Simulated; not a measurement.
Question: All-electron atom: Rf4+ in [Rn] 5f14. Method: scalar-relativistic Kohn-Sham, PBE, spin-polarised, spherical densities, finite nucleus; Fermi nuclear charge, rms radius 5.95 fm (estimated from 0.836 A^(1/3) + 0.57 fm); computed with a radial shooting solver on a logarithmic mesh with Libxc functionals. Some entries of the table are withheld. Estimate them.

orbital,occ.,eigenvalue (eV),<r> (bohr),<r^2> (bohr^2)
1s,2,-157684.4,(1),0.0001812
2s,2,-31018.18,0.04712,(2)
2p,6,-24451.09,0.04576,0.002577
3s,2,-8157.018,0.1222,0.01713
3p,6,-6382.232,0.1295,0.01949
3d,10,-5128.282,0.1187,0.01645
4s,2,-2251.065,0.2615,0.07716
4p,6,-1674.563,0.2875,0.09384
4d,10,-1196.572,0.2969,0.1012
4f,14,-725.8867,(3),0.09404
5s,2,-562.4803,0.5253,0.3085
5p,6,-375.3502,0.5998,0.4038
5d,10,-208.3977,0.6881,0.5374
6s,2,-115.9676,1.136,1.440
6p,6,-71.4957,1.423,2.269
5f,14,-56.2863,0.9299,1.032
7s,0,-36.0539,2.580,7.367
6d,0,-35.9915,2.027,4.646

Answer: 
(1) 1s <r> (bohr): 0.01124
(2) 2s <r^2> (bohr^2): 0.002660
(3) 4f <r> (bohr): 0.2850

The run behind this took 0.36 s of wall time on one thread (processor not recorded).
